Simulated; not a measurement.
Reactions of `B[NH][GaH][F]`.

Program: an electronic-structure code. Geometries: PBE0-D4/def2-TZVP. ΔE: electronic, gas phase. CCSD(T)/CBS is the MP2 limit (def2-TZVPP, def2-QZVPP) plus CCSD(T) − MP2 in def2-TZVPP, frozen cores. This one scheme is used for every species, atoms too. Functionals use def2-TZVPP. No spin–orbit coupling; open shells (•) take unrestricted orbitals. Spin–orbit coupling would lower the free atoms: a little for B, F; clearly for Ga. Bonds to Ga are less sure, by a few kJ/mol each and by 10 to 20 or more in all where they break to atoms, as the def2 sets lack core-valence functions. Scalar relativity is left out up to krypton. Each species was taken in one conformer, which may not be the lowest.

```
                                                         reaction  B97M-V (kJ/mol)  PBE0-D4 (kJ/mol)  PBE-D4 (kJ/mol)
             `B[NH][GaH][F]` + `[GaH3]` → `[F][GaH][GaH2]` + `BN`               -2               -15              -21
                         `B[NH][GaH][F]` → `[F][GaH]`• + `B[NH]`•              401               402              385
`B[NH][GaH][F]` + `C=[CH][GaH2]` → `C=[C]([GaH2])[GaH][F]` + `BN`               34                28               25
                     `B[NH][GaH][F]` + H–F → `[F][GaH][F]` + `BN`              -62               -50              -54
         `B[NH][GaH][F]` + `O[SiH3]` → `[F][GaH][O][SiH3]` + `BN`              -45               -40              -40
                      `B[NH][GaH][F]` → B• + F• + Ga• + 4 H• + N•             2716              2692             2744
                       `B[NH][GaH][F]` + H₂ → `B[NH][GaH2]` + H–F               77                73               78
                    `B[NH][GaH][F]` + H₂S → `[F][GaH][SH]` + `BN`              -63               -64              -65
```

Q: Give the CCSD(T)/CBS values in the same order. (Best estimate.)

A: Computed: -3, 442, 32, -41, -38, 2712, 76, -53 kJ/mol.

Largest T1 diagnostic: 0.030, for `B[NH]`•, so its coupled-cluster energy is less sure.

Wall times of runs on species here (2 to 10 atoms): PBE-D4/def2-TZVPP single point (16 runs), 0.1 to 4 s each on 2 to 4 threads; B97M-V/def2-TZVPP single point (16 runs), 0.15 to 16 s each on 2 to 4 threads; MP2/def2-QZVPP single point (8 runs), 4.3 to 28 s each on 2 to 4 threads, plus one NVIDIA H100 GPU for one of the runs; PBE0-D4/def2-TZVP vibrational analysis (16 runs), 0.15 s to 2.2 min each on 2 to 4 threads, plus one NVIDIA H100 GPU for 2 of the runs. They ran on various AMD EPYC and Arm Neoverse processors (where recorded). Some hosts and some GPUs were shared, and the program was a development build.
